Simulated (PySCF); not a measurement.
C2H5NOSi, SMILES [SiH2](O)CC#N. Atoms are numbered in the order given.

```xyz
10

N     -0.3324     2.8635     0.0000
C      0.1975     1.8321     0.0000
C      0.8015     0.5104     0.0000
Si    -0.5042    -0.8686     0.0000
O      0.4073    -2.2639     0.0000
H      1.4442     0.3878    -0.8877
H      1.4442     0.3878     0.8877
H     -1.3546    -0.7445     1.2169
H     -1.3546    -0.7445    -1.2169
H     -0.0465    -3.1143     0.0000
```

Geometry: B3LYP-D3(BJ)/def2-SVP. The structure was generated by enumeration, and PubChem lists no compound with its InChIKey, so it may never have been made. Other conformers were not sampled.

The numbers are results of HF/def2-TZVP in PySCF, not measurements.

Atomic charges (e):

```json
[
 {"atom": "N1", "meta-Löwdin": "-0.27", "Löwdin": "0.01"},
 {"atom": "C2", "meta-Löwdin": "0.13", "Löwdin": "-0.21"},
 {"atom": "C3", "meta-Löwdin": "…", "Löwdin": "-0.33"},
 {"atom": "Si4", "meta-Löwdin": "1.08", "Löwdin": "0.29"},
 {"atom": "O5", "meta-Löwdin": "-0.81", "Löwdin": "-0.18"},
 {"atom": "H6", "meta-Löwdin": "…", "Löwdin": "0.16"},
 {"atom": "H7", "meta-Löwdin": "…", "Löwdin": "0.16"},
 {"atom": "H8", "meta-Löwdin": "…", "Löwdin": "-0.05"},
 {"atom": "H9", "meta-Löwdin": "…", "Löwdin": "-0.05"},
 {"atom": "H10", "meta-Löwdin": "…", "Löwdin": "0.18"}
]
```

Q: Some entries are withheld; supply them. (The exact figures need the calculation; the answer reports its results.)

A: 
- C3, meta-Löwdin: -0.47
- H6, meta-Löwdin: 0.15
- H7, meta-Löwdin: 0.15
- H8, meta-Löwdin: -0.16
- H9, meta-Löwdin: -0.16
- H10, meta-Löwdin: 0.36

Computed Mayer and Wiberg (Löwdin basis) orders of the bonds:
```tsv
bond	Mayer	Wiberg
N1–C2	3.02	3.32
C2–C3	0.96	1.35
C3–Si4	0.90	1.04
Si4–O5	1.06	1.61
C3–H6	0.94	0.82
C3–H7	0.94	0.82
Si4–H8	0.97	0.94
Si4–H9	0.97	0.94
O5–H10	0.86	1.02
```
